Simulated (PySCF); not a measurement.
Problem. Write Cartesian coordinates for `[O+]#[C-]->[W+]1234(<-[C-]#[O+])(<-[C-]#[O+])(<-[cH]5[cH]->1[cH]->2[cH-]->3[cH]->45)[C](F)(F)F` (WCp(CF3)(CO)3) as optimised with PBE0-D3(BJ)/def2-SVP. (Singlet state.)

Solution. 
```xyz
21
C9H5F3O3W angstrom
W     -0.3158    0.0485   -0.3809
C     -1.2128   -0.9149    1.5373
C     -1.2107    0.5056    1.7171
C      0.1452    0.9390    1.7613
C      0.9721   -0.2065    1.6112
C      0.1414   -1.3503    1.4718
H     -2.0922   -1.5556    1.4962
H     -2.0877    1.1396    1.8372
H      0.4920    1.9622    1.8965
H      2.0601   -0.2047    1.5845
H      0.4859   -2.3758    1.3477
C      1.7832    0.1666   -1.2184
F      1.8986    0.3318   -2.5458
F      2.4949   -0.9496   -0.9257
F      2.4798    1.1869   -0.6599
C     -0.2582    1.8056   -1.3480
O     -0.2414    2.8410   -1.8396
C     -2.1181    0.1371   -1.2536
O     -3.1573    0.1797   -1.7410
C     -0.2365   -1.4010   -1.7649
O     -0.2092   -2.2694   -2.5128
```

Orientation and origin are arbitrary. Atoms count from 1 in this order. Of the pairs four or more bonds apart, H10···F14 is among the closest relative to their van der Waals radii: 2.65 Å, 99 % of the sum of Bondi's values. All 3 C–O bonds measure 1.146 to 1.149 Å. The 9 C–W bonds span 2.005 Å (W1–C18) to 2.386 Å (W1–C5), a spread of 0.381 Å. W1 (tungsten bonded to 9 C) has angles from 34.8° to 152.8°.

Bonds between heavy atoms (Å): W1–C2 2.326, W1–C3 2.326, W1–C4 2.365, W1–C5 2.386, W1–C6 2.366, W1–C12 2.263, W1–C16 2.007, W1–C18 2.005, W1–C20 2.006, C2–C3 1.432, C2–C6 1.424, C3–C4 1.424, C4–C5 1.421, C5–C6 1.421, C12–F13 1.343, C12–F14 1.356, C12–F15 1.356, C16–O17 1.146, C18–O19 1.149, C20–O21 1.146.

Computed with PySCF, PBE0-D3(BJ)/def2-SVP geometry optimisation, gas phase, def2 core potentials past Kr.

Whether it is a minimum is left open (no frequencies). Torsions: W1–C2–C3–W1 0°, W1–C2–C6–W1 0°, W1–C3–C4–W1 0°, W1–C4–C5–W1 0°, W1–C5–C6–W1 0°.

Run time: the PBE0-D3(BJ)/def2-SVP geometry optimisation behind this (21 atoms in its input) took 21 min on 2 threads of Intel Xeon Platinum 8259CL, with a peak memory of 2.2 GiB. The host was shared with other jobs.
